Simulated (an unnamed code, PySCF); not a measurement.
Breaking the O5–H6 bond in AlFH4O (SMILES O.[F][AlH2]) (multiplicity 1 held, fragments rigid). Energies count from the point at 0.970 Å.
Geometry at that point (charge 0, multiplicity 1):
```xyz
7

Al     0.4708    -0.5505    -0.0393
H      0.8584    -1.3291     1.2753
H      1.4978    -0.3163    -1.2250
F     -1.1562    -0.6343    -0.4752
O      0.2374     1.3678     0.5377
H     -0.7060     1.5620     0.4252
H      0.7352     2.0061     0.0100
```

Restricted levels (R-, RO-) in cc, def2 and unpolarised 6-31G sets keep to the state of the molecule at rest. Unrestricted levels (U-) break spin symmetry where that is lower. Active spaces are followed from a long bond inwards. Levels need not reach the same state.

Correlated levels freeze the cores. Rows in 6-31G* carry no dispersion term and start afresh at each structure (6-31G* with six Cartesian d functions). MP2/6-31G* freezes PySCF's default core.

The values were computed with the unnamed code (Gaussian basis) for Hartree–Fock, density functionals and correlated methods; PySCF for 6-31G* rows. Values without a source in brackets are computed.

```csv
level,energy at R = 3.103 Å (kcal/mol)
R-HF/cc-pV(T+d)Z,214.72
U-PBE/cc-pV(T+d)Z,___
U-r2SCAN/cc-pV(T+d)Z,119.03
U-B3LYP/6-31G*,119.68
R-MP2/6-31G*,150.15
R-SCS-MP2/cc-pV(T+d)Z,151.68
"FIC-NEVPT4(SD) on CASSCF(4,3)/cc-pV(T+d)Z",130.93
"FIC-MRCISD on CASSCF(4,3)/cc-pV(T+d)Z",127.75
"FIC-MRCISD+Q on CASSCF(4,3)/cc-pV(T+d)Z",130.10
```

### Question
What belongs in the gaps?

### Answer

- U-PBE/cc-pV(T+d)Z, energy at R = 3.103 Å (kcal/mol): 113.89

Doubts at one or more of the structures used: a restricted determinant that unrestricted orbitals would lower (R-HF/cc-pV(T+d)Z, R-MP2/6-31G*, R-SCS-MP2/cc-pV(T+d)Z); a spin-contaminated determinant (U-PBE/cc-pV(T+d)Z, U-r2SCAN/cc-pV(T+d)Z, U-B3LYP/6-31G*); active orbitals that take no part (FIC-NEVPT4(SD) on CASSCF(4,3)/cc-pV(T+d)Z, FIC-MRCISD on CASSCF(4,3)/cc-pV(T+d)Z, FIC-MRCISD+Q on CASSCF(4,3)/cc-pV(T+d)Z).

The unnamed code is a first-principles code.
